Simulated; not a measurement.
The numbers below are computed, except where a source is named.
Question: Ionisation of neutral polonium, [Hg] 6p4, to [Hg] 6p3 as the strength of local exchange is varied. Code: a radial shooting solver on a logarithmic mesh with Libxc functionals. Model: scalar-relativistic Kohn-Sham, Slater X-alpha exchange (alpha = 2/3 is LDA exchange), no correlation, spin-polarised, spherical densities, point nucleus; open shells are filled with parallel spins first (spin-orbit coupling, left out, can overturn this in heavy ions).

alpha  E(Po) (hartree)  exchange (hartree)  IE (eV)  -e of the level emptied (eV)  <r> of it (bohr)
0.69       -22185.6665           -395.8787    7.227                    4.067 (6p)             2.881
0.95       -22336.3244           -548.8297    9.077                    5.843 (6p)             2.683
0.96       -22342.1398           -554.7536    9.153                    5.917 (6p)             2.676
0.99       -22359.5951           -572.5435    9.382                    6.140 (6p)             2.656
1.046      -22392.2154           -605.8246    9.817                    6.567 (6p)             2.619
?          -22172.3893           -382.4478    7.074                    3.924 (6p)             2.900

Which alpha was used in the last row?

Answer: alpha = 0.667. NIST Atomic Spectra Database: 8.418 eV (measured). The Delta-SCF value meets it near alpha = 0.86. Open shells are spherical and high-spin; term and fine-structure splittings are not resolved. Spin-orbit splitting is averaged out at the scalar-relativistic level.

Run times: 12 timed runs behind this took 0.33 to 0.35 s of wall time each (median 0.34 s), on one thread (processor not recorded).
